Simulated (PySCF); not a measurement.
Record of a relaxation.

C10H12S.
Atom-mapped SMILES: `[CH2:1]=[CH:2][CH2:3][c:4]1[cH:5][cH:6][c:7]([S:8][CH3:9])[cH:10][cH:11]1` (hydrogens: H12, H13 on C1; H14 on C2; H15, H16 on C3; H17 on C5; H18 on C6; H19, H20, H21 on C9; H22 on C10; H23 on C11)

Method: PySCF 2.14.0, PBE0-D3(BJ)/def2-SVP geometry optimisation, gas phase; density fitting, grid level 1; the optimiser is geomeTRIC in internal coordinates, started from a GFN2-xTB structure with every atom displaced at random (about 0.01 Å). 9 of its 15 geometries are shown. The frame can shift and turn from step to step; on so coarse a grid that alone can change the energy by a few meV, and forces under 0.02 eV/Å are noise.

Step 0: E = -21373.4565 eV, largest atomic force 2.894 eV/Å
```
atom  x, y, z in Å  |  force x, y, z in eV/Å
C1     -3.669    0.983    0.890   -1.402   2.416   0.758
C2     -3.019    0.739   -0.218    0.571  -0.982  -0.771
C3     -2.435   -0.595   -0.550    1.785   0.669   1.042
C4     -0.879   -0.478   -0.552   -2.789  -0.449   0.033
C5     -0.194   -0.455   -1.747    0.791   0.192   0.373
C6      1.179   -0.314   -1.726    0.287  -0.041   0.470
C7      1.876   -0.217   -0.515    0.191   0.089   0.140
S8      3.641   -0.059   -0.625   -0.150   0.037   0.450
C9      4.149    0.183    1.121   -0.705  -0.648  -1.517
C10     1.153   -0.242    0.686   -0.034  -0.108  -0.868
C11    -0.229   -0.371    0.658    1.570   0.133  -1.194
H12    -3.873    0.253    1.637   -0.114  -0.918   0.727
H13    -4.116    1.998    1.081    0.507  -0.838  -0.102
H14    -2.846    1.522   -0.941    0.054   0.465  -0.393
H15    -2.733   -1.337    0.205   -0.109  -0.070  -0.076
H16    -2.765   -0.905   -1.516   -0.378  -0.504  -1.091
H17    -0.705   -0.517   -2.684   -0.464  -0.117  -0.711
H18     1.732   -0.291   -2.641    0.437   0.040  -0.794
H19     3.680    1.061    1.511   -0.384   0.896   0.495
H20     3.886   -0.695    1.699    0.028  -0.411   0.410
H21     5.211    0.312    1.053    0.932   0.084   0.164
H22     1.664   -0.181    1.618    0.412   0.098   0.893
H23    -0.760   -0.370    1.560   -1.033  -0.033   1.562
```

Step 2: E = -21373.7671 eV, largest atomic force 0.363 eV/Å
```
atom  x, y, z in Å  |  force x, y, z in eV/Å
C1     -3.669    1.156    0.993   -0.144   0.333  -0.015
C2     -2.981    0.940   -0.129   -0.179  -0.219   0.157
C3     -2.455   -0.403   -0.535    0.175  -0.038   0.020
C4     -0.944   -0.419   -0.534   -0.127   0.044  -0.145
C5     -0.234   -0.450   -1.739    0.095  -0.056   0.096
C6      1.155   -0.413   -1.755    0.032   0.006  -0.021
C7      1.877   -0.341   -0.555   -0.045  -0.017  -0.005
S8      3.633   -0.311   -0.693    0.022   0.017   0.024
C9      4.178   -0.051    1.001   -0.010   0.004  -0.009
C10     1.170   -0.309    0.654    0.081   0.014   0.062
C11    -0.221   -0.338    0.660   -0.055  -0.037  -0.109
H12    -3.920    0.360    1.705    0.064  -0.062  -0.120
H13    -4.035    2.157    1.243    0.059  -0.025   0.028
H14    -2.752    1.778   -0.801   -0.005  -0.026   0.040
H15    -2.844   -1.173    0.151   -0.006   0.021  -0.001
H16    -2.810   -0.664   -1.547   -0.020   0.036   0.038
H17    -0.779   -0.510   -2.687    0.008   0.012   0.027
H18     1.690   -0.434   -2.708    0.006  -0.001   0.003
H19     3.763    0.877    1.422    0.006  -0.006  -0.005
H20     3.929   -0.903    1.651   -0.004  -0.003   0.001
H21     5.272    0.043    0.951   -0.003  -0.005  -0.001
H22     1.700   -0.258    1.606    0.007   0.004  -0.001
H23    -0.758   -0.295    1.614    0.041   0.006  -0.066
```

Step 4: E = -21373.7772 eV, largest atomic force 0.144 eV/Å
```
atom  x, y, z in Å  |  force x, y, z in eV/Å
C1     -3.712    1.154    0.999   -0.126  -0.035  -0.061
C2     -3.013    0.931   -0.114    0.021   0.010   0.015
C3     -2.449   -0.399   -0.520    0.054   0.031  -0.007
C4     -0.938   -0.393   -0.547    0.029   0.020   0.016
C5     -0.219   -0.442   -1.746   -0.023  -0.037  -0.010
C6      1.171   -0.413   -1.761   -0.007  -0.004   0.011
C7      1.892   -0.334   -0.561    0.002  -0.008   0.009
S8      3.650   -0.322   -0.692    0.002   0.016  -0.004
C9      4.188   -0.074    1.006   -0.003  -0.014  -0.004
C10     1.184   -0.280    0.646   -0.023   0.003  -0.028
C11    -0.208   -0.303    0.641    0.014   0.004   0.016
H12    -3.948    0.336    1.688    0.008   0.014   0.039
H13    -4.107    2.143    1.244    0.062  -0.005   0.019
H14    -2.796    1.768   -0.790    0.014   0.002   0.002
H15    -2.813   -1.175    0.173    0.018  -0.007  -0.003
H16    -2.819   -0.665   -1.523   -0.025  -0.011  -0.025
H17    -0.759   -0.511   -2.695   -0.005   0.005  -0.013
H18     1.707   -0.452   -2.712    0.000   0.000  -0.006
H19     3.787    0.860    1.425   -0.001   0.011   0.003
H20     3.920   -0.923    1.652   -0.006  -0.001  -0.001
H21     5.283    0.001    0.962    0.009  -0.002  -0.002
H22     1.710   -0.220    1.599   -0.001   0.003   0.007
H23    -0.742   -0.246    1.593   -0.017   0.003   0.027
```

Step 5: E = -21373.7790 eV, largest atomic force 0.085 eV/Å
```
atom  x, y, z in Å  |  force x, y, z in eV/Å
C1     -3.734    1.146    0.989   -0.001  -0.018   0.001
C2     -3.015    0.924   -0.112    0.018   0.006   0.001
C3     -2.444   -0.400   -0.524   -0.047  -0.010   0.048
C4     -0.933   -0.392   -0.539   -0.071   0.017  -0.044
C5     -0.220   -0.446   -1.741    0.047  -0.015   0.028
C6      1.169   -0.414   -1.757   -0.002  -0.005  -0.011
C7      1.891   -0.330   -0.558   -0.002  -0.012  -0.004
S8      3.648   -0.313   -0.696   -0.002   0.016   0.006
C9      4.193   -0.076    1.001    0.004  -0.003   0.003
C10     1.185   -0.274    0.650    0.029   0.006   0.034
C11    -0.207   -0.299    0.652    0.004   0.010  -0.060
H12    -3.990    0.340    1.685    0.022  -0.019  -0.027
H13    -4.098    2.145    1.238   -0.022   0.027  -0.002
H14    -2.781    1.766   -0.775    0.014   0.009   0.012
H15    -2.811   -1.183    0.159    0.000  -0.015   0.001
H16    -2.806   -0.661   -1.533   -0.007   0.004   0.015
H17    -0.764   -0.516   -2.688    0.002   0.003   0.014
H18     1.704   -0.454   -2.709    0.003  -0.002   0.003
H19     3.796    0.858    1.427    0.005  -0.002  -0.001
H20     3.924   -0.927    1.643   -0.003   0.003   0.000
H21     5.288   -0.004    0.953   -0.004  -0.002   0.002
H22     1.712   -0.210    1.602    0.005   0.001  -0.001
H23    -0.742   -0.240    1.605    0.006   0.000  -0.018
```

Step 7: E = -21373.7816 eV, largest atomic force 0.034 eV/Å
```
atom  x, y, z in Å  |  force x, y, z in eV/Å
C1     -3.760    1.115    0.995    0.016  -0.002   0.006
C2     -3.015    0.931   -0.096   -0.001  -0.011   0.010
C3     -2.441   -0.386   -0.526    0.002   0.014  -0.029
C4     -0.931   -0.375   -0.550    0.020  -0.011   0.005
C5     -0.212   -0.461   -1.747   -0.015  -0.009  -0.020
C6      1.178   -0.436   -1.761   -0.004  -0.001   0.015
C7      1.899   -0.324   -0.564   -0.004  -0.008   0.005
S8      3.656   -0.315   -0.693   -0.004   0.010  -0.005
C9      4.194   -0.086    1.007    0.002  -0.004   0.000
C10     1.189   -0.234    0.640   -0.001   0.004   0.017
C11    -0.204   -0.255    0.637    0.017   0.020  -0.010
H12    -4.013    0.276    1.651   -0.025   0.015   0.017
H13    -4.140    2.102    1.273   -0.005  -0.012  -0.006
H14    -2.766    1.791   -0.731    0.007  -0.004   0.002
H15    -2.801   -1.178    0.152    0.004  -0.004  -0.006
H16    -2.810   -0.640   -1.534   -0.003   0.006  -0.002
H17    -0.752   -0.552   -2.693   -0.003  -0.004  -0.004
H18     1.715   -0.504   -2.712   -0.003  -0.002   0.000
H19     3.815    0.856    1.429    0.002   0.002   0.000
H20     3.902   -0.930    1.648   -0.002   0.001   0.000
H21     5.291   -0.038    0.967    0.001  -0.001   0.000
H22     1.714   -0.146    1.591    0.000   0.000   0.002
H23    -0.739   -0.170    1.587   -0.001  -0.001   0.004
```

Step 9: E = -21373.7838 eV, largest atomic force 0.112 eV/Å
```
atom  x, y, z in Å  |  force x, y, z in eV/Å
C1     -3.846    1.035    1.000   -0.009   0.029  -0.015
C2     -3.012    0.927   -0.035   -0.015  -0.020   0.005
C3     -2.427   -0.358   -0.538    0.039  -0.006  -0.016
C4     -0.917   -0.340   -0.564    0.046  -0.015   0.044
C5     -0.190   -0.506   -1.748   -0.072  -0.019  -0.084
C6      1.200   -0.493   -1.761   -0.043   0.010   0.072
C7      1.915   -0.306   -0.569    0.014   0.005  -0.006
S8      3.672   -0.303   -0.695    0.001  -0.005   0.006
C9      4.209   -0.107    1.010    0.002   0.003   0.002
C10     1.199   -0.132    0.622    0.009  -0.001   0.018
C11    -0.193   -0.149    0.616    0.024   0.015  -0.006
H12    -4.176    0.156    1.564    0.014  -0.006  -0.002
H13    -4.242    2.004    1.314    0.005   0.002   0.014
H14    -2.700    1.832   -0.572   -0.012  -0.001  -0.003
H15    -2.783   -1.190    0.093    0.001  -0.005  -0.016
H16    -2.798   -0.559   -1.558    0.005   0.018  -0.014
H17    -0.727   -0.654   -2.689   -0.009  -0.006  -0.013
H18     1.740   -0.629   -2.702   -0.009   0.001   0.004
H19     3.882    0.853    1.435   -0.003   0.002  -0.001
H20     3.864   -0.937    1.644    0.001   0.000   0.000
H21     5.307   -0.122    0.978    0.003   0.001   0.001
H22     1.720    0.019    1.568    0.006   0.001   0.004
H23    -0.732   -0.001    1.556    0.003  -0.001   0.008
```

Step 10: E = -21373.7848 eV, largest atomic force 0.028 eV/Å
```
atom  x, y, z in Å  |  force x, y, z in eV/Å
C1     -3.850    1.030    0.998    0.019  -0.010   0.006
C2     -3.012    0.928   -0.034    0.000   0.015   0.004
C3     -2.425   -0.354   -0.544   -0.006  -0.002   0.017
C4     -0.915   -0.339   -0.562   -0.022  -0.004  -0.001
C5     -0.194   -0.512   -1.748    0.014  -0.007   0.014
C6      1.196   -0.500   -1.757    0.016  -0.003  -0.011
C7      1.915   -0.309   -0.568   -0.022   0.006   0.009
S8      3.672   -0.307   -0.694   -0.001  -0.009  -0.009
C9      4.209   -0.105    1.010   -0.002   0.004   0.001
C10     1.201   -0.129    0.623    0.007   0.000   0.025
C11    -0.191   -0.143    0.618    0.008   0.009  -0.026
H12    -4.178    0.145    1.553   -0.007   0.007   0.011
H13    -4.241    1.998    1.326    0.000  -0.013  -0.009
H14    -2.696    1.837   -0.561   -0.007   0.000  -0.010
H15    -2.785   -1.191    0.078   -0.010  -0.006  -0.011
H16    -2.790   -0.545   -1.567    0.009   0.012  -0.005
H17    -0.732   -0.664   -2.688    0.001   0.000   0.002
H18     1.735   -0.641   -2.698    0.001   0.000  -0.001
H19     3.884    0.858    1.431   -0.002  -0.001  -0.001
H20     3.861   -0.931    1.648    0.002   0.000   0.000
H21     5.307   -0.122    0.979    0.000   0.000  -0.002
H22     1.724    0.026    1.568    0.001   0.001   0.002
H23    -0.730    0.009    1.557    0.003  -0.001  -0.004
```

Step 12: E = -21373.7861 eV, largest atomic force 0.034 eV/Å
```
atom  x, y, z in Å  |  force x, y, z in eV/Å
C1     -3.825    1.015    1.026   -0.004   0.009   0.013
C2     -3.009    0.933   -0.025    0.001  -0.028   0.000
C3     -2.428   -0.338   -0.568   -0.006   0.001   0.006
C4     -0.918   -0.337   -0.577    0.012   0.024  -0.001
C5     -0.190   -0.530   -1.756    0.012  -0.021   0.025
C6      1.199   -0.529   -1.754    0.009  -0.003  -0.026
C7      1.911   -0.329   -0.563    0.007   0.004   0.000
S8      3.670   -0.344   -0.682   -0.002  -0.007   0.004
C9      4.200   -0.089    1.017    0.001   0.003  -0.003
C10     1.194   -0.128    0.622   -0.005  -0.004  -0.023
C11    -0.199   -0.132    0.604   -0.019   0.001   0.027
H12    -4.140    0.125    1.581    0.010  -0.011  -0.026
H13    -4.216    1.976    1.370    0.001   0.025   0.011
H14    -2.708    1.851   -0.545   -0.011  -0.002  -0.005
H15    -2.801   -1.190    0.026   -0.003  -0.007  -0.005
H16    -2.786   -0.495   -1.600    0.000   0.007   0.006
H17    -0.723   -0.690   -2.698    0.003   0.005   0.003
H18     1.744   -0.685   -2.689    0.002   0.000  -0.002
H19     3.873    0.887    1.406   -0.001  -0.002   0.000
H20     3.851   -0.895    1.679    0.003   0.000   0.001
H21     5.298   -0.107    0.991   -0.002   0.001   0.000
H22     1.711    0.034    1.568   -0.006   0.000  -0.002
H23    -0.743    0.036    1.538   -0.001   0.004  -0.004
```

Step 14: E = -21373.7873 eV, largest atomic force 0.023 eV/Å
```
atom  x, y, z in Å  |  force x, y, z in eV/Å
C1     -3.817    0.939    1.078   -0.011   0.002   0.010
C2     -3.008    0.941    0.018    0.003  -0.013  -0.004
C3     -2.426   -0.281   -0.624   -0.006   0.004  -0.004
C4     -0.915   -0.301   -0.609    0.008   0.018   0.012
C5     -0.177   -0.587   -1.763    0.006  -0.013  -0.006
C6      1.212   -0.624   -1.744   -0.009   0.002  -0.004
C7      1.914   -0.369   -0.557    0.009   0.005   0.003
S8      3.672   -0.438   -0.649   -0.001  -0.006   0.006
C9      4.188   -0.071    1.033    0.001   0.000  -0.005
C10     1.187   -0.075    0.602    0.002  -0.003  -0.014
C11    -0.205   -0.042    0.566   -0.012  -0.004   0.010
H12    -4.124    0.005    1.563    0.006  -0.004  -0.013
H13    -4.210    1.868    1.500    0.002   0.011   0.003
H14    -2.717    1.898   -0.432    0.000   0.000   0.003
H15    -2.819   -1.181   -0.119    0.006  -0.002   0.001
H16    -2.765   -0.340   -1.672   -0.003  -0.004   0.003
H17    -0.702   -0.789   -2.701    0.000   0.003  -0.001
H18     1.763   -0.851   -2.660    0.000   0.000   0.001
H19     3.881    0.939    1.345   -0.001  -0.001   0.001
H20     3.810   -0.817    1.748    0.002   0.000   0.001
H21     5.286   -0.117    1.024    0.000   0.003   0.000
H22     1.696    0.134    1.543   -0.003  -0.001  -0.001
H23    -0.756    0.198    1.480   -0.001   0.001   0.000
```

**Question.** Summarise the path.

**Answer.** The energy falls by 0.3308 eV from step 0 to step 14; nine tenths of that is first reached at step 2. It falls at every step. The largest force goes from 2.894 to 0.023 eV/Å. Among the bonds C3–C4 changes most, from 1.560 to 1.511 Å; the atoms move by 0.338 Å rms after alignment.

**Question.** Follow the three bonds and two angles with the largest change from start to end.

**Answer.** 
```tsv
step	E above end (eV)	largest force (eV/Å)	C3–C4 (Å)	C11–H23 (Å)	S8–C9 (Å)	C2–C3–C4 (°)	C5–C4–C11 (°)
0	0.3308	2.894	1.560	1.046	1.834	108.9	121.7
1	0.0562	0.860	1.515	1.105	1.796	110.1	117.1
2	0.0202	0.363	1.511	1.096	1.799	111.1	118.3
3	0.0187	0.296	1.512	1.091	1.799	112.1	117.3
4	0.0100	0.144	1.511	1.093	1.798	112.2	117.6
5	0.0083	0.085	1.510	1.094	1.798	112.2	118.0
6	0.0068	0.040	1.510	1.094	1.798	112.3	117.7
7	0.0057	0.034	1.510	1.094	1.798	112.3	117.7
8	0.0040	0.072	1.510	1.093	1.797	112.4	117.6
9	0.0035	0.112	1.511	1.094	1.797	112.7	117.5
10	0.0025	0.028	1.510	1.094	1.798	112.8	117.8
11	0.0020	0.026	1.510	1.094	1.798	112.8	117.8
12	0.0012	0.034	1.510	1.094	1.798	112.9	117.7
13	0.0003	0.055	1.511	1.094	1.798	113.2	117.7
14	0.0000	0.023	1.511	1.094	1.798	113.3	117.7
```

The cost below is that of the whole optimisation. Time: 3.4 min wall; peak memory 0.94 GiB. Hardware: AMD EPYC 9R45, one thread, on a shared host.
